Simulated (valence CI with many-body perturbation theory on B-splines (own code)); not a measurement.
## No XXII: electric-dipole lines

Calculated by valence CI with perturbative core correlation (CI+MBPT): three valence electrons over a frozen Dirac-Fock core [Xe] 4f14 5d10, radial functions for each j: 8 s, 8 p, 9 d, 9 f, 6 g, 3 h, 2 i, with the one-electron correlation potential Σ1 (screened to all orders), the two-electron term Σ2, the three-electron term Σ3, Breit, model QED; selected single and double excitations, second order for the rest, scaled by the run's own slope (own B-spline code, finite nucleus).

No measured levels were compared; by estimate terms of the open shell hold to a few per cent of their energy, and close levels can change places; configurations with another count of f electrons can be misplaced by thousands of cm⁻¹. Core correlation moves these levels by up to 12000 cm⁻¹, and in measured spectra 5 to 20 % of such shifts remained as error; rates that hang on mixing are uncertain with them.

Lines 151 to 200 of 221 in falling wavelength, among levels below 341030 cm⁻¹, chosen from the strongest by gf and those to the six lowest levels. Wavelengths and rates use the calculated energies, so an error of 3000 cm⁻¹ moves a line at 58.12 nm by 1.7 % and its rate by three times that or more. Electric multipoles are in the length gauge, E1 and E2 with the static RPA response of the core. Weak lines are less certain than strong ones. Lines between different terms over intervals too small for the method are left out, as are lines whose strength nearly cancels. The highest levels of a list are the least certain.

Levels are named by their leading jj configuration (3d3/2^4 stands for four electrons in 3d with j = 3/2), which in mixed levels can hold well under half, so a name can repeat and another be missing. Letters in brackets count levels of one name in rising energy.

| λ vac (nm) | Upper | Lower | A (s⁻¹) | S (a.u.) with core polarisation | S without |
| --- | --- | --- | --- | --- | --- |
| 58.12 | (5f5/2 5f7/2^2) J=9/2 [a] | (5f5/2 5f7/2 6s) J=11/2 [a] | 3.05e+05 | 2.96e-04 | 4.30e-04 |
| 58.04 | (5f5/2 5f7/2^2) J=5/2 [b] | (5f5/2 5f7/2 6s) J=5/2 [b] | 3.34e+05 | 1.94e-04 | 2.89e-04 |
| 57.96 | (5f5/2 5f7/2^2) J=5/2 [b] | (5f5/2 5f7/2 6s) J=3/2 [a] | 1.09e+06 | 6.27e-04 | 9.35e-04 |
| 57.68 | (5f5/2 5f7/2^2) J=1/2 | (5f5/2^2 6s) J=1/2 | 8.70e+06 | 1.65e-03 | 2.44e-03 |
| 57.68 | (5f5/2 5f7/2^2) J=7/2 [b] | (5f5/2 5f7/2 6s) J=7/2 [b] | 3.43e+05 | 2.60e-04 | 3.82e-04 |
| 57.44 | (5f5/2 5f7/2^2) J=13/2 [b] | (5f5/2 5f7/2 6s) J=13/2 | 5.11e+05 | 6.70e-04 | 1.03e-03 |
| 57.19 | (5f5/2 5f7/2^2) J=9/2 [b] | (5f5/2 5f7/2 6s) J=9/2 [b] | 2.20e+06 | 2.03e-03 | 2.98e-03 |
| 57.18 | (5f5/2 5f7/2^2) J=7/2 [b] | (5f5/2 5f7/2 6s) J=5/2 [a] | 4.38e+05 | 3.24e-04 | 4.72e-04 |
| 57.15 | (5f5/2^2 5f7/2) J=3/2 [b] | (5f5/2^2 6s) J=5/2 | 4.54e+06 | 1.67e-03 | 2.48e-03 |
| 57.07 | (5f5/2 5f7/2 6s) J=3/2 [b] | (5f5/2 6s^2) J=5/2 | 2.39e+06 | 8.76e-04 | 1.30e-03 |
| 57.05 | (5f5/2^2 5f7/2) J=5/2 [a] | (5f5/2^2 6s) J=7/2 | 6.04e+04 | 3.32e-05 | 4.75e-05 |
| 56.96 | (5f5/2^2 5f7/2) J=5/2 [b] | (5f5/2^2 6s) J=5/2 | 8.97e+03 | 4.91e-06 | 7.49e-06 |
| 56.79 | (5f5/2 5f7/2^2) J=11/2 [b] | (5f5/2 5f7/2 6s) J=9/2 [b] | 2.37e+06 | 2.57e-03 | 3.75e-03 |
| 56.58 | (5f5/2 5f7/2^2) J=7/2 [b] | (5f5/2 5f7/2 6s) J=9/2 [b] | 1.59e+06 | 1.14e-03 | 1.67e-03 |
| 56.48 | (5f5/2^2 5f7/2) J=7/2 [a] | (5f5/2^2 6s) J=7/2 | 3.41e+04 | 2.42e-05 | 3.72e-05 |
| 56.42 | (5f5/2^2 5f7/2) J=7/2 [b] | (5f5/2^2 6s) J=9/2 | 2.15e+05 | 1.53e-04 | 2.20e-04 |
| 55.99 | (5f5/2 5f7/2^2) J=5/2 [a] | (5f5/2 5f7/2 6s) J=7/2 [a] | 2.94e+05 | 1.53e-04 | 2.26e-04 |
| 55.45 | (5f5/2 5f7/2^2) J=3/2 [b] | (5f5/2 5f7/2 6s) J=5/2 [a] | 2.47e+06 | 8.31e-04 | 1.21e-03 |
| 55.38 | (5f5/2^2 5f7/2) J=1/2 | (5f5/2^2 6s) J=3/2 | 7.11e+05 | 1.19e-04 | 1.69e-04 |
| 55.37 | (5f5/2^2 5f7/2) J=3/2 [b] | (5f5/2^2 6s) J=3/2 | 4.66e+05 | 1.56e-04 | 2.36e-04 |
| 55.19 | (5f5/2^2 5f7/2) J=5/2 [b] | (5f5/2^2 6s) J=3/2 | 1.56e+04 | 7.77e-06 | 1.10e-05 |
| 54.25 | (5f5/2 5f7/2^2) J=11/2 [b] | (5f5/2 5f7/2 6s) J=9/2 [a] | 1.29e+06 | 1.22e-03 | 1.83e-03 |
| 54.21 | (5f5/2^2 5f7/2) J=7/2 [b] | (5f5/2^2 6s) J=7/2 | 1.48e+04 | 9.32e-06 | 1.46e-05 |
| 54.11 | (5f5/2^2 5f7/2) J=11/2 [b] | (5f5/2^2 6s) J=9/2 | 6.44e+04 | 6.04e-05 | 8.62e-05 |
| 54.06 | (5f5/2 5f7/2^2) J=7/2 [b] | (5f5/2 5f7/2 6s) J=9/2 [a] | 8.28e+05 | 5.16e-04 | 7.52e-04 |
| 53.83 | (5f5/2 5f7/2^2) J=5/2 [b] | (5f5/2 5f7/2 6s) J=5/2 [a] | 8.47e+05 | 3.91e-04 | 5.83e-04 |
| 53.54 | (5f5/2 5f7/2^2) J=9/2 [b] | (5f5/2 5f7/2 6s) J=11/2 [a] | 2.07e+05 | 1.57e-04 | 2.38e-04 |
| 53.23 | (5f5/2^2 5f7/2) J=9/2 [b] | (5f5/2^2 6s) J=9/2 | 6.77e+05 | 5.04e-04 | 7.33e-04 |
| 53.20 | (5f5/2 5f7/2^2) J=11/2 [b] | (5f5/2 5f7/2 6s) J=11/2 [a] | 1.05e+06 | 9.40e-04 | 1.41e-03 |
| 53.13 | (5f5/2 5f7/2^2) J=7/2 [a] | (5f5/2^2 6s) J=5/2 | 1.97e+05 | 1.17e-04 | 1.76e-04 |
| 52.73 | (5f7/2^2 6s) J=7/2 | (5f5/2 6s^2) J=5/2 | 4.98e+05 | 2.88e-04 | 4.34e-04 |
| 52.20 | (5f5/2 5f7/2^2) J=3/2 [a] | (5f5/2^2 6s) J=5/2 | 3.47e+05 | 9.74e-05 | 1.45e-04 |
| 51.83 | (5f5/2^2 5f7/2) J=5/2 [b] | (5f5/2^2 6s) J=7/2 | 5.64e+04 | 2.32e-05 | 3.31e-05 |
| 51.26 | (5f5/2^2 5f7/2) J=9/2 [b] | (5f5/2^2 6s) J=7/2 | 4.30e+05 | 2.86e-04 | 4.29e-04 |
| 50.85 | (5f5/2 5f7/2^2) J=9/2 [a] | (5f5/2^2 6s) J=9/2 | 3.50e+05 | 2.27e-04 | 3.41e-04 |
| 50.71 | (5f5/2 5f7/2^2) J=3/2 [a] | (5f5/2^2 6s) J=3/2 | 2.98e+05 | 7.67e-05 | 1.15e-04 |
| 50.60 | (5f5/2 5f7/2^2) J=5/2 [a] | (5f5/2^2 6s) J=5/2 | 9.82e+05 | 3.77e-04 | 5.62e-04 |
| 50.42 | (5f5/2 5f7/2^2) J=7/2 [a] | (5f5/2^2 6s) J=9/2 | 1.61e+06 | 8.17e-04 | 1.20e-03 |
| 50.21 | (5f7/2^2 6s) J=5/2 | (5f5/2 6s^2) J=5/2 | 1.95e+06 | 7.30e-04 | 1.11e-03 |
| 49.79 | (5f5/2 5f7/2^2) J=11/2 [a] | (5f5/2^2 6s) J=9/2 | 2.27e+04 | 1.66e-05 | 2.61e-05 |
| 49.23 | (5f5/2 5f7/2^2) J=7/2 [b] | (5f5/2^2 6s) J=5/2 | 2.92e+03 | 1.38e-06 | 1.72e-06 |
| 49.20 | (5f5/2 5f7/2^2) J=5/2 [a] | (5f5/2^2 6s) J=3/2 | 9.41e+04 | 3.32e-05 | 4.88e-05 |
| 49.05 | (5f5/2 5f7/2^2) J=9/2 [a] | (5f5/2^2 6s) J=7/2 | 2.00e+04 | 1.17e-05 | 1.67e-05 |
| 48.64 | (5f5/2 5f7/2^2) J=7/2 [a] | (5f5/2^2 6s) J=7/2 | 5.89e+05 | 2.68e-04 | 4.01e-04 |
| 48.04 | (5f5/2 5f7/2^2) J=1/2 | (5f5/2^2 6s) J=3/2 | 7.63e+03 | 8.34e-07 | 1.35e-06 |
| 47.94 | (5f5/2 5f7/2^2) J=3/2 [b] | (5f5/2^2 6s) J=5/2 | 1.03e+07 | 2.24e-03 | 3.33e-03 |
| 47.83 | (5f7/2^2 6s) J=3/2 | (5f5/2 6s^2) J=5/2 | 7.65e+06 | 1.65e-03 | 2.46e-03 |
| 47.31 | (5f5/2 5f7/2^2) J=9/2 [b] | (5f5/2^2 6s) J=9/2 | 1.59e+06 | 8.30e-04 | 1.21e-03 |
| 47.04 | (5f5/2 5f7/2^2) J=11/2 [b] | (5f5/2^2 6s) J=9/2 | 1.88e+04 | 1.16e-05 | 1.83e-05 |
| 46.89 | (5f5/2 5f7/2^2) J=7/2 [b] | (5f5/2^2 6s) J=9/2 | 3.00e+05 | 1.22e-04 | 1.82e-04 |

Cost: the run behind this took 2.8 min of wall time on one thread of Intel Xeon at 2.3 GHz. The host was shared with other jobs, which can slow a run.
